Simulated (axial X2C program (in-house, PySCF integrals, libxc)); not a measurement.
## Spin–orbit effects down a group: molecules with H, CCSD

Computed with an axial X2C code built on PySCF integrals, spin-free (one-electron X2C) or two-component (2c: spin–orbit coupling with atomic mean-field Coulomb and Gaunt terms, which also bring small scalar terms), in Dyall basis sets with cores contracted in-house; open shells are unrestricted.

Basis sets: Ag dyall-cv3z, Au dyall-cv3z, Cu dyall-cv3z, H dyall-v3z, Rg dyall-cv3z. Frozen shells (counts by l): CuH Cu 3s2p, H none, 12 electrons correlated; AgH Ag 4s3p1d, H none, 12 electrons correlated; AuH Au 5s4p2d1f, H none, 12 electrons correlated; RgH Rg 6s5p3d2f, H none, 12 electrons correlated. Coupled cluster in natural virtuals with an MP2 remainder. Where the outer core of a metal is frozen, bonds come out longer and ionisation energies lower.

| molecule | spin-free state | Re (Å) | ωe (cm⁻¹) | De (eV) | 2c state | Re 2c (Å) | ωe 2c (cm⁻¹) | De 2c (eV) |
| --- | --- | --- | --- | --- | --- | --- | --- | --- |
| CuH | M_S = 0, Λ = 0 | 1.458 | 1935.2 | 2.80 | Ω = 0 | 1.459 | 1933.3 | 2.80 |
| AgH | M_S = 0, Λ = 0 | 1.631 | 1727.4 | 2.30 | Ω = 0 | 1.631 | 1726.3 | 2.30 |
| AuH | M_S = 0, Λ = 0 | 1.529 | 2268.9 | 3.03 | Ω = 0 | 1.527 | 2278.4 | 3.07 |
| RgH | M_S = 0, Λ = 0 | 1.517 | 2777.3 | 3.50 | Ω = 0 | 1.522 | 2710.1 | 2.81 |

Q: Work out the shifts from the spin-free to the two-component result.

A: 

```tsv
molecule	2c state	ΔRe (Å)	Δωe (cm⁻¹)	ΔDe (eV)
CuH	Ω = 0	0.001	-1.9	0.00
AgH	Ω = 0	0.000	-1.1	0.00
AuH	Ω = 0	-0.002	9.5	0.04
RgH	Ω = 0	0.005	-67.2	-0.69
```

Shifts of one unit in the last digit are rounding.

Each entry is the lowest single determinant of a limited PBE0 search at one distance. De goes to single-determinant-based atoms at the same level (for ions the charge split of lowest energy) and is withheld (n/a) where an atom does not fit its ground term or J level. Main or longest-lived isotopes. One determinant is a doubtful description, or other states lie close, for CuH, AgH, AuH; these need not be ground states, and all values refer to the states named.

Time and hardware: 8 timed runs behind this (inputs of 2 atoms) needed 25 to 81 s of wall time each (median 48 s), on one thread of various Arm Neoverse and Intel Xeon processors. The hosts were shared, so the times are rough.
